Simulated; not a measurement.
Values are calculated unless marked as measured or tabulated.
Co3+, 24 electrons, occupied as [Ar] 3d6 (the NIST ground configuration). Code: a radial shooting solver on a logarithmic mesh with Libxc functionals. Model: scalar-relativistic Kohn-Sham, PW91, spin-polarised, spherical densities, finite nucleus; open shells are filled with parallel spins first; Fermi nuclear charge, rms radius 3.7875 fm.

Normalised radial functions P(r) = r R(r), r in bohr:

r           3p up   3d up
0.003389   0.0028  0.0000
0.004858   0.0055  0.0000
0.006963   0.0106  0.0001
0.009981   0.0206  0.0002
0.01431    0.0394  0.0005
0.0205     0.0737  0.0015
0.02939    0.1331  0.0040
0.04212    0.2287  0.0105
0.06038    0.3650  0.0265
0.08724    0.5258  0.0645
0.125      0.6314  0.1429
0.1792     0.5528  0.2870
0.2569     0.1641  0.5091
0.3682    -0.4872  0.7745
0.5278    -1.0679  0.9803
0.7564    -1.1769  0.9994
1.084     -0.8049  0.8058
1.554     -0.3383  0.4995
2.228     -0.0776  0.2190
3.193     -0.0079  0.0594

3p up: eigenvalue -105.68 eV, 1 radial node at r = 0.284 bohr, <r> = 0.803 bohr, 90 % of the charge inside 1.23 bohr. 3d up: eigenvalue -47.034 eV, 0 radial nodes, <r> = 0.929 bohr, 90 % of the charge inside 1.56 bohr.

Run time: the run behind this took 0.24 s on one thread (processor not recorded).
